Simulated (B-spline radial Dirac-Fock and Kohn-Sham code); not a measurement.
## Ra⁺: eigenvalues, ΔSCF and the reference

System: radium as Ra⁺, configuration [Rn] 7s1.

The density-functional columns are spherical, spin-unpolarised Dirac-Kohn-Sham results without Breit or QED terms: −ε is minus the orbital energy of the initial state and ΔSCF the difference of two total energies. The reference in the last column comes from Dirac-Fock ΔSCF + Breit + QED. All numbers are from a B-spline atomic structure program, in eV; a selection of levels is shown. For the 1s level of heavy atoms much of the gap between ΔSCF and the reference is the Breit and QED part, -629.9 eV here; for other levels the error of the functional can be larger.

| level | LDA −ε | LDA ΔSCF | PBE −ε | PBE ΔSCF | Dirac-Fock |
| --- | --- | --- | --- | --- | --- |
| K | 103827.9 | 104544.7 | 103905.8 | 104625.3 | 103922.8 |
| L1 | 19069.8 | 19206.6 | 19082.1 | 19218.6 | 19252.5 |
| L2 | 18381.2 | 18559.7 | 18387.3 | 18565.7 | 18497.8 |
| L3 | 15309.4 | 15451.8 | 15312.3 | 15454.5 | 15458.4 |
| M1 | 4733.4 | 4775.3 | 4736.8 | 4778.5 | 4843.4 |
| M2 | 4416.8 | 4462.2 | 4418.2 | 4463.5 | 4504.0 |
| M3 | 3717.7 | 3757.3 | 3718.3 | 3757.7 | 3805.6 |
| M4 | 3200.6 | 3248.2 | 3200.4 | 3248.0 | 3264.3 |
| M5 | 3055.5 | 3101.1 | 3055.2 | 3100.8 | 3121.7 |
| N1 | 1164.4 | 1183.7 | 1166.0 | 1185.3 | 1229.3 |
| N2 | 1023.1 | 1042.5 | 1024.0 | 1043.3 | 1078.2 |
| N3 | 844.9 | 862.8 | 845.8 | 863.6 | 898.9 |
| N4 | 615.6 | 633.4 | 615.7 | 633.6 | 655.3 |
| N5 | 582.4 | 599.9 | 582.6 | 600.1 | 622.0 |
| N6 | 281.9 | 299.7 | 281.5 | 299.3 | 301.0 |
| N7 | 273.7 | 291.2 | 273.3 | 290.9 | 293.0 |
| O1 | 246.9 | 257.2 | 246.7 | 257.0 | 271.2 |
| O2 | 194.2 | 204.1 | 193.8 | 203.7 | 213.0 |
| O3 | 154.8 | 163.9 | 154.8 | 163.9 | 174.0 |
| O4 | 77.96 | 86.23 | 77.81 | 86.04 | 86.32 |
| O5 | 72.38 | 80.46 | 72.26 | 80.31 | 80.73 |
| P2 | 26.61 | 31.71 | 26.36 | 31.44 | 30.68 |
| P3 | 20.85 | 25.51 | 20.69 | 25.31 | 24.62 |
| Q1 | 7.94 | 10.33 | 7.69 | 10.12 | 9.44 |

Q: Order the estimates of the K (1s) level by their distance from the Dirac-Fock value, nearest first.
A. PBE ΔSCF
B. PBE −ε
C. LDA −ε
D. LDA ΔSCF

A: B (17.1 eV), C (95.0 eV), D (621.9 eV), A (702.5 eV).

An eigenvalue near the reference for a deep level is a cancellation of errors: it lacks relaxation, carries self-interaction and omits Breit and QED terms.

For the outermost level NIST gives 10.14718 eV (measured); the differences from it are LDA −ε -2.21, LDA ΔSCF +0.18, PBE −ε -2.46, PBE ΔSCF -0.02, Dirac-Fock -0.71 eV.

Values without a named source are computed, but for edge energies of neutral atoms, which are taken from tables.
